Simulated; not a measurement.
Ionisation ladder of platinum, from Pt XXIII to Pt XLIV. Each ion is in the ground configuration listed by NIST, and IE = E(next ion) - E(this ion). Calculated with a radial shooting solver on a logarithmic mesh with Libxc functionals: non-relativistic Kohn-Sham, LDA (Slater exchange, Perdew-Wang correlation), spin-unpolarised, spherical densities, point nucleus; relativity is left out, which matters for an element this heavy.

\begin{tabular}{lrrrrrrr}
species & configuration & E (hartree) & IE, Delta-SCF (eV) & <r> HOMO (bohr) & IE, NIST (eV) & kind & error (eV) \\ \hline
Pt XXIII & [Kr] 4d10 4f10 & -17128.8781 & 667.35 & 0.445 & 660 & theory & +7.4 \\
Pt XXIV & [Kr] 4d10 4f9 & -17104.3533 & 715.44 & 0.438 & 710 & theory & +5.4 \\
Pt XXV & [Kr] 4d10 4f8 & -17078.0614 & 764.70 & 0.431 & 760 & theory & +4.7 \\
Pt XXVI & [Kr] 4d10 4f7 & -17049.9592 & 815.11 & 0.425 & 820 & theory & -4.9 \\
Pt XXVII & [Kr] 4d10 4f6 & -17020.0046 & 866.65 & 0.419 & 870 & theory & -3.4 \\
Pt XXVIII & [Kr] 4d10 4f5 & -16988.1559 & 919.30 & 0.413 & 930 & theory & -10.7 \\
Pt XXIX & [Kr] 4d10 4f4 & -16954.3723 & 973.05 & 0.407 & 980 & theory & -7.0 \\
Pt XXX & [Kr] 4d10 4f3 & -16918.6134 & 1027.9 & 0.402 & 1040 & theory & -12.1 \\
Pt XXXI & [Kr] 4d10 4f2 & -16880.8395 & 1083.8 & 0.397 & 1090 & theory & -6.2 \\
Pt XXXII & [Kr] 4d10 4f1 & -16841.0114 & 1140.7 & 0.392 & 1140 & theory & +0.7 \\
Pt XXXIII & [Kr] 4d10 & -16799.0902 & 1412.4 & 0.413 & 1402 & theory & +10.4 \\
Pt XXXIV & [Kr] 4d9 & -16747.1870 & 1467.1 & 0.410 & 1454 & theory & +13.1 \\
Pt XXXV & [Kr] 4d8 & -16693.2714 & 1522.5 & 0.407 & 1509 & theory & +13.5 \\
Pt XXXVI & [Kr] 4d7 & -16637.3216 & 1578.4 & 0.404 & 1567 & theory & +11.4 \\
Pt XXXVII & [Kr] 4d6 & -16579.3160 & 1634.9 & 0.401 & 1624 & theory & +10.9 \\
Pt XXXVIII & [Kr] 4d5 & -16519.2334 & 1692.0 & 0.398 & 1680 & theory & +12.0 \\
Pt XXXIX & [Kr] 4d4 & -16457.0527 & 1749.7 & 0.396 & 1763 & theory & -13.3 \\
Pt XL & [Kr] 4d3 & -16392.7533 & 1807.9 & 0.393 & 1821 & theory & -13.1 \\
Pt XLI & [Kr] 4d2 & -16326.3147 & 1866.6 & 0.390 & 1883 & theory & -16.4 \\
Pt XLII & [Kr] 4d1 & -16257.7171 & 1925.9 & 0.387 & 1941 & theory & -15.1 \\
Pt XLIII & [Kr] & -16186.9410 & 2147.5 & 0.398 & 2171 & theory & -23.5 \\
Pt XLIV & [Ar] 3d10 4s2 4p5 & -16108.0220 & 2205.6 & 0.396 & 2228 & theory & -22.4 \\
\end{tabular}

Reference values: NIST Atomic Spectra Database (exp. = measured, semi-emp. = semi-empirical, theory = theoretical value adopted there). The ionisation energy per charge of the ion left behind rises most, in proportion, at Pt XXXIII ([Kr] 4d10), from 35.648 to 42.799 eV. Relativity is left out here, which matters for elements this heavy. Spin polarisation and multiplet splitting are left out, so open shells lie too high by an amount that depends on their filling.

Beside tabulated values, note that spin-unpolarised runs miss the spin-polarisation part of the exchange energy of open shells.

Time and hardware: 23 timed runs behind this took 0.07 to 0.09 s of wall time each (median 0.08 s), on one thread (processor not recorded).
